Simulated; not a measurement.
The numbers below are computed, except where a source is named.
Species: the uranium ion U44+. Configuration: [Kr] 4d10 4f2. Code: a radial shooting solver on a logarithmic mesh with Libxc functionals. Model: scalar-relativistic Kohn-Sham, SCAN, spin-polarised, spherical densities, finite nucleus; open shells are filled with parallel spins first (spin-orbit coupling, left out, can overturn this in heavy ions); meta-GGA in the generalised Kohn-Sham scheme; Fermi nuclear charge, rms radius 5.8571 fm.

Normalised radial functions P(r) = r R(r), r in bohr:

```
   r/bohr * 4s up (the largest magnitude, 2.15, reaches the edge; | marks zero)
 0.000803                             |  *
 0.001037                             |   *
 0.001329                             |    *
 0.001717                             |    *
 0.002218                             |     *
 0.002865                             |      *
 0.003701                             |      *
 0.004743                             |       *
 0.006127                             |       *
 0.007914                             |      *
  0.01022                             |    *
  0.01321                             | *
  0.01692                            *|
  0.02186                       *     |
  0.02824                   *         |
  0.03648                 *           |
  0.04712                    *        |
  0.06038                           * |
  0.07799                             |       *
   0.1007                             |               *
   0.1301                             |              *
   0.1681                             |*
   0.2172            *                |
   0.2783  *                          |
   0.3595     *                       |
   0.4643                 *           |
   0.5998                         *   |
   0.7748                            *|
   0.9929                             *
    1.283                             *
    1.657                             *
```

4s up: eigenvalue -3143.4 eV, 3 radial nodes at r = 0.0155, 0.0642, 0.171 bohr, <r> = 0.304 bohr, 90 % of the charge inside 0.431 bohr.

Time and hardware: the run behind this needed 0.26 s of wall time on one thread (processor not recorded).
